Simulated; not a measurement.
Worked example: Si(CH3)F3 + SnH2(CH3)(SiH3) → Si(CH3)(SiH3)F2 + SnH2(CH3)F

Species: Si(CH3)F3 (methyltrifluorosilane), singlet; SnH2(CH3)(SiH3), singlet; Si(CH3)(SiH3)F2, singlet; SnH2(CH3)F, singlet. The partners trade F for SiH3: Si–F and Sn–SiH3 bonds give way to Si–SiH3 and Sn–F.

Shapes, held fixed at every level: PBE0-D4/def2-TZVP. Programs: an electronic-structure code. The zero-point and thermal change to 298 K, harmonic and unscaled (PBE0-D4/def2-TZVP), is -1.9 kJ/mol.

At CCSD(T)/def2-TZVPP; 1 Eh = 2625.50 kJ/mol:

```
        species  energy (Eh)
      Si(CH3)F3  -628.356128
SnH2(CH3)(SiH3)  -545.535044
Si(CH3)(SiH3)F2  -819.379671
     SnH2(CH3)F  -354.456280
```

Q: Work out ΔH(298 K) of the reaction at this level.

A: 
1. Products less reactants: (-819.379671) + (-354.456280) − [(-628.356128) + (-545.535044)] = 0.055221 Eh = +145.0 kJ/mol.
2. With the thermal change: +145.0 + (-1.9) = +143.1 kJ/mol.

Other levels give +127.7 (B3LYP-D4/def2-TZVPP) to +149.5 kJ/mol (MP2/def2-TZVPP). No measured value is set beside it here. For atoms past krypton def2 sets carry core potentials with scalar relativity. Outer-core shells of Sn are correlated in most correlated rows, in sets that cover them unevenly. The median of the other levels is +131.1 kJ/mol.

Timing: 24 timed runs behind this (inputs of 8 to 11 atoms) needed 1.9 s to 2.8 min of wall time each (median 3.7 s), on 2 to 4 threads of Arm Neoverse V1 (where recorded). Some hosts were shared, so the times are rough. The program was a development build.
